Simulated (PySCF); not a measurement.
Planning a geometry optimisation on 2-furoic acid (`O=C(O)c1ccco1`).

Method: PBE0-D3(BJ)/def2-SVP geometry optimisation, gas phase (PySCF 2.14.0). Work: geometry optimisation from a GFN2-xTB start, density fitting. A driver script takes a list of jobs; this job's settings line and coordinates (Å) are shown.

Input:
```
{"job": {"xc": "PBE0", "basis": "def2-SVP", "d3": "d3bj", "grid": 2, "kind": "geom"}, "charge": 0, "multiplicity": 1}
O      2.299993     1.229253    -0.425979
C      1.741592     0.213552    -0.090729
O      2.401278    -0.898007     0.262299
C      0.291563     0.058961    -0.024659
C     -0.694429     0.975662    -0.309606
C     -1.915249     0.314540    -0.082282
C     -1.584495    -0.948631     0.321746
O     -0.263635    -1.110654     0.359400
H      3.357043    -0.746071     0.202136
H     -0.539426     1.982571    -0.637053
H     -2.900383     0.715684    -0.200309
H     -2.192653    -1.787545     0.599009
```

Hardware: one thread, Intel Xeon 6975P-C (x86_64), shared host. PySCF's memory limit was set to 1600 MB.

The basis has 132 functions.

Question: Which is nearest to the wall time?
A. 6.1 s
B. 49 s
C. 6.5 min

Answer: B. The run took 49 s. The run took 10 energy-and-gradient evaluations and 74 SCF cycles, 4.9 s an evaluation on average.

Question: Estimate the peak memory.

Answer: About 0.72 GiB. Peak memory is the resident size of the whole Python process, interpreter and libraries included.

Question: At this speed, how long would 500 such jobs take on 96 cores, one job a core?

Answer: 500/96 gives 6 rounds of 49 s, about 4.9 min of wall time and 6.8 core-hours, if the jobs don't slow each other.

The output:
```
step   0  E = -417.84617414  max force = 0.013350
step   1  E = -417.84663991  max force = 0.004848
step   2  E = -417.84720059  max force = 0.004560
step   3  E = -417.84730016  max force = 0.004232
step   4  E = -417.84746835  max force = 0.002795
step   5  E = -417.84752789  max force = 0.000873
step   6  E = -417.84752132  max force = 0.001909
step   7  E = -417.84754264  max force = 0.000593
step   8  E = -417.84754404  max force = 0.000628
step   9  E = -417.84754649  max force = 0.000100
optimisation converged
```

Energies in Eh; «max force» is the largest Cartesian gradient component in Eh/bohr.

Other jobs ran on the host; a repeat could differ by tens of per cent or more.

The run converged: final energy -417.84755 Eh after 9 steps; dipole 1.91 D.
